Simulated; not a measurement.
Consider the ligand exchange at a Ge–N bond: `[NH2][GeH]([F])[Cl]` + `N=C=O` → `O=C=[N][GeH]([F])[Cl]` + NH₃.

Program: an electronic-structure code. Geometries: PBE0-D4/def2-TZVP. ΔE: electronic, gas phase. CCSD(T)/CBS is the MP2 limit (def2-TZVPP, def2-QZVPP) plus CCSD(T) − MP2 in def2-TZVPP, frozen cores. This one scheme is used for every species. Functionals use def2-TZVPP. B3LYP here is the variant with VWN-RPA as its local correlation; programs differ in this. For Ge outer-core shells are correlated without core-valence functions, which leaves a few kJ/mol of doubt a bond. Scalar relativity is left out up to krypton. One conformer a species, not always the lowest.

Is it downhill or uphill in electronic energy at CCSD(T)/CBS, and by how much? (Estimate.)

The program gave: Downhill: ΔE = -0.27 eV.

What do these levels give: BLYP-D4, B97M-V, r2SCANh-D4, CAM-B3LYP-D4, ωB97X-V, B2PLYP, r2SCAN, B3LYP, CAM-B3LYP, MP2/def2-SVP, SCS-MP2/def2-QZVPP, HF/CBS(def2)? (An estimate is asked.)

Computed: BLYP-D4 -0.24, B97M-V -0.29, r2SCANh-D4 -0.25, CAM-B3LYP-D4 -0.25, ωB97X-V -0.26, B2PLYP -0.27, r2SCAN -0.24, B3LYP -0.24, CAM-B3LYP -0.23, MP2/def2-SVP -0.30, SCS-MP2/def2-QZVPP -0.30, HF/CBS(def2) -0.36 eV.

Largest T1 diagnostic among the species: 0.018.

From BLYP to BHLYP (50 % exact exchange), in def2-TZVPP and without D4, ΔE moves by −0.07 eV. In def2-TZVPP, CCSD(T) changes the Hartree–Fock value by +0.06 eV (the triples alone add +0.00 eV) and MP2 changes it by +0.04 eV. Leaving LDA and LC-ωPBE aside and taking each functional with its dispersion term where it has one, the values, not all of them listed here, spread over 0.09 eV, from BHLYP-D4 to PBE-D4. LDA lies +0.05 eV from PBE without D4.

Wall times of runs on species here (4 to 7 atoms): LC-wPBE/def2-TZVPP single point, 0.75 s on 2 threads; CAM-B3LYP-D4/def2-TZVPP single point (4 runs), 0.56 to 7.5 s each on 2 to 4 threads; wB97X-V/def2-TZVPP single point (4 runs), 1.9 to 14 s each on 2 to 4 threads; PBE0-D4/def2-TZVP vibrational analysis (4 runs), 7.5 s to 4.4 min each on 2 to 4 threads. The processor was AMD EPYC 7R13 (where recorded). Some hosts were shared with other jobs. The program was a development build.
